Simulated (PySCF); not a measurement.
HN (SMILES [NH]), triplet, geometry from GFN2-xTB.

The PySCF input:
```python
from pyscf import gto, scf, dft

mol = gto.Mole()
mol.atom = '''
    N    -0.000000   -0.000000   -0.127957
    H     0.000000    0.000000    0.895702
'''
mol.basis = 'cc-pvdz'
mol.charge = 0
mol.spin = 2
mol.verbose = 4
mol.build()

mf = dft.UKS(mol)
mf.xc = 'b3lyp'
mf.disp = 'd4'
mf.kernel()
mf.analyze()
```

Question: What does this run give for the dipole moment, <S^2>, nuclear repulsion energy, total energy, HOMO energy, number of basis functions?

Answer: 
```
Property                           Value
-------------------------  -------------
dipole moment                     1.52 D
<S^2>                              2.005
nuclear repulsion energy       3.6186 Eh
total energy               -1502.6883 eV
HOMO energy                     -8.84 eV
number of basis functions             19
```

These values belong to the state on which the SCF converged, which isn't shown to be the lowest.
